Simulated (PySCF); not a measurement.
propane (C3H8), singlet, geometry from GFN2-xTB. Base run: PySCF with DF-HF/d-aug-cc-pVDZ.

Input for PySCF:
```python
from pyscf import gto, scf
import numpy

mol = gto.Mole()
mol.atom = '''
    C     0.000198   -0.009595    0.592623
    C     0.002038    1.264737   -0.242641
    C    -0.002214   -1.256219   -0.283457
    H    -0.881253   -0.018555    1.237812
    H     0.882081   -0.021519    1.237175
    H     0.003748    2.144356    0.397126
    H    -0.003506   -2.156089    0.327498
    H     0.883679    1.301209   -0.879153
    H    -0.879935    1.304174   -0.878516
    H    -0.884281   -1.272075   -0.920227
    H     0.879333   -1.275039   -0.920865
'''
mol.basis = 'd-aug-cc-pvdz'
mol.charge = 0
mol.spin = 0
mol.verbose = 4
mol.build()
print('smallest overlap eigenvalue', numpy.linalg.eigvalsh(mol.intor('int1e_ovlp'))[0])

mf = scf.RHF(mol)
mf = mf.density_fit(auxbasis='def2-universal-jkfit')
mf.kernel()
```

Each row names what was changed in the base input. The threshold rows call `scf.addons.remove_linear_dep_(mf, threshold=t, lindep=t)`, with both arguments set to the value shown. The base run, without this call, already keeps only 199 orbitals from its 200 basis functions.

| change | ΔE vs base (µEh) | basis functions | orbitals kept | dipole (D) | SCF cycles | outcome |
|---|---|---|---|---|---|---|
| base | 0.0 | 200 | 199 | 0.09 | 8 | converged |
| remove_linear_dep_ threshold = 1e-3 | - | 200 | - | - | 50 | not converged |
| remove_linear_dep_ threshold = 1e-4 | - | 200 | - | - | 50 | not converged |
| remove_linear_dep_ threshold = 1e-6 | 0.0 | 200 | 199 | 0.09 | 8 | converged |
| remove_linear_dep_ threshold = 1e-5 | - | 200 | - | - | 50 | not converged |
| cart = on | -233 | 209 | 207 | 0.09 | 8 | converged |
| remove_linear_dep_ threshold = 1e-2 | - | 200 | - | - | 50 | not converged |
| remove_linear_dep_ threshold = 1e-8 | 0.0 | 200 | 199 | 0.09 | 8 | converged |
